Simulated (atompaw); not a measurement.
# sulfur: PAW (atompaw) pseudisation with PBEsol, non-relativistic reference atom.

```
Element                 : S
Generator               : atompaw 4.2.0.5
Type                    : PAW
Functional              : PBEsol
Relativity              : non-relativistic
Frozen core             : [Ne]
Valence charge          : 6
Reference configuration : 3s2 3p3.75 (charge +0.25)
Partial waves           : 3s (bound): rc 1.55 bohr; 3s channel at 0.05 Ry: rc 1.55 bohr; 3p (bound): rc 1.80 bohr; 3p channel at 0.4 Ry: rc 1.80 bohr; 3d channel at -0.2 Ry: rc 1.80 bohr
Local potential         : troulliermartins scheme with l = 3 at 0 Ry, radius 1.75 bohr
Core correction         : smooth core density matched at 0.92 bohr
Augmentation charge     : sinc compensation charge, radius 1.70 bohr; PAW radius 1.80 bohr; waves and projectors: custom polynom vanderbiltortho
```

(1) Estimate the cutoffs (Ry, on a coarse ladder) from which the occupation-weighted sum of valence levels, in a spherical-Bessel basis at the reference potential, stays within 10 and 1 mRy of its value at 400 Ry.

(2) Does the potential have ghost states?

(3) Is the overlap operator S = 1 + Σ q|β⟩⟨β| positive definite (Bessel basis up to 400 Ry)?

(4) Which valence shell sets the plane-wave cutoff?

Results:

(1) 18 Ry and 25 Ry.

(2) No extra level below or beside the all-electron valence levels (s, p, d, f tested).

(3) Yes: its lowest eigenvalue is 0.13 (s channel).

(4) 3s: its level needs 21 Ry to come within 1 mRy, against 15 Ry for 3p.

Timing: the atompaw run behind this needed 0.26 s on one thread (processor not recorded).
